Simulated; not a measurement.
Input:

```yaml
crystal:
  periodic: [false, false, false]
  atoms:
    - { symbol: Si, position_ang: [0.0, 0.0, 0.0] }
    - { symbol: Cl, position_ang: [0.0, 0.0, 2.48] }
    - { symbol: Cl, position_ang: [2.0086, 0.0, -0.7093] }
    - { symbol: Cl, position_ang: [-1.0032, 1.7381, -0.7093] }
    - { symbol: Cl, position_ang: [-1.0032, -1.7381, -0.7093] }
    - { symbol: O, position_ang: [-1.879, 0.0, 0.6243] }
    - { symbol: Si, position_ang: [-3.1189, -0.9102, -0.0514] }
    - { symbol: H, position_ang: [-2.618, -2.2382, -0.3935] }
    - { symbol: H, position_ang: [-4.211, -1.0354, 0.9095] }
    - { symbol: H, position_ang: [-3.6069, -0.249, -1.2582] }
    - { symbol: H, position_ang: [-1.3553, 0.0, 1.769] }
basis:
  gaussian: { orbitals: def2-SVP }
hamiltonian:
  xc: hf
relax:
  f_tol: 0.15
  max_steps: 25
  restrain:
    - { distance: [0, 5], at: 1.68, k: 30.0 }
    - { distance: [10, 1], at: 1.37, k: 30.0 }
    - { distance: [0, 1], at: 3.33, k: 30.0 }
    - { distance: [10, 5], at: 2.21, k: 30.0 }
```

Launched with:

```bash
$ dft run input.yaml --threads 4 --pin off --max-ram 5120MiB --backend cpu --events-out ev --progress --plain --runs-dir out
```

Hardware: 4 threads of Arm Neoverse V2, with other jobs on the host.

Q: Roughly how long does this run take, and how much memory?

A: 28 s, with a peak of 0.43 GiB, for 16 ionic steps.
